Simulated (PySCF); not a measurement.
Molecule: SMILES CO[CH2][GaH3-], [C2H8GaO]-.

Cartesian coordinates in Å; atom numbers follow the order of the lines, from 1:
```xyz
12

C     1.980   -0.549   -0.336
O     0.619   -0.741   -0.304
C    -0.104    0.412    0.113
Ga   -2.129    0.129    0.148
H     2.284    0.265   -1.035
H     2.470   -1.482   -0.670
H     2.402   -0.279    0.660
H     0.259    0.720    1.121
H     0.152    1.261   -0.564
H    -2.660   -0.232   -1.340
H    -2.766    1.545    0.644
H    -2.506   -1.049    1.196
```

Total charge -1.

Geometry PBE0-D3(BJ)/def2-SVP throughout; GIAO in PySCF 2.14.0 with density-fitted response routines, gas phase, one conformer, non-relativistic; equivalent atoms averaged; basis pcSseg-2.

**Question.** How do the absolute shieldings σ depend on the functional? (ppm; last column core-seconds on shared hosts with different chips, so compare them loosely; the GGAs took longer than the global hybrids here, which isn't the general rule, and the cause wasn't traced)

**Answer.** 
```
functional                    kind     C3     C1     O2     Ga4  H10/H11/H12  H5/H6/H7  H8/H9  core-s
        HF            Hartree–Fock  123.1  130.5  343.6  1756.1        28.72     28.88  29.31      30
       LDA                     LDA   95.2  109.4  305.4  1537.9        27.17     27.40  27.46      59
       PBE                     GGA   97.2  109.8  296.4  1566.6        27.79     27.88  28.03      70
      BLYP                     GGA   90.9  104.7  288.2  1550.9        28.01     28.03  28.25      74
      BP86                     GGA   97.1  109.4  298.2  1558.5        27.81     27.94  28.07      71
      OPBE                     GGA  107.2  117.7  303.1  1593.1        27.93     28.02  28.22      69
       KT2                     GGA  102.3  114.4  296.3  1613.3        27.83     27.94  27.96      69
       KT3                     GGA  102.9  114.6  292.4  1618.2        28.21     28.17  28.32      69
     B97-D                     GGA   98.4  110.4  296.3  1577.0        28.02     28.12  28.30      68
     B3LYP           global hybrid   98.5  110.7  303.7  1595.4        28.15     28.21  28.46      47
      PBE0           global hybrid  106.2  116.7  313.9  1621.0        28.00     28.14  28.35      48
  mPW1PW91           global hybrid  105.7  116.2  313.8  1616.0        28.07     28.21  28.43      47
      WP04           global hybrid   91.8  104.3  296.4  1595.5        29.02     28.70  28.98      45
     B97-2           global hybrid  106.2  116.5  310.8  1619.2        28.16     28.26  28.48      44
 BHandHLYP           global hybrid  108.3  118.6  321.3  1658.3        28.37     28.45  28.76      42
 CAM-B3LYP  range-separated hybrid  103.5  114.7  316.3  1609.1        28.15     28.17  28.49      57
   wB97X-D  range-separated hybrid  107.3  116.9  318.8  1618.7        28.15     28.27  28.54      43
   LC-wPBE  range-separated hybrid  113.3  121.7  332.8  1619.9        28.24     28.25  28.59      68
```

**Question.** Which nucleus moves most, in ppm?

**Answer.** Ga4 (Ga bonded to C, 3 H): from 1537.9 ppm with LDA to 1756.1 ppm with HF. The smallest spread is 1.48 ppm, at H5/H6/H7. Proton shifts span only some 12 ppm, so a few tenths of a ppm matter as much there as several ppm in carbon.

Relativistic effects, spin–orbit coupling among them, are left out; they matter for Ga and for the light atoms bonded to it.
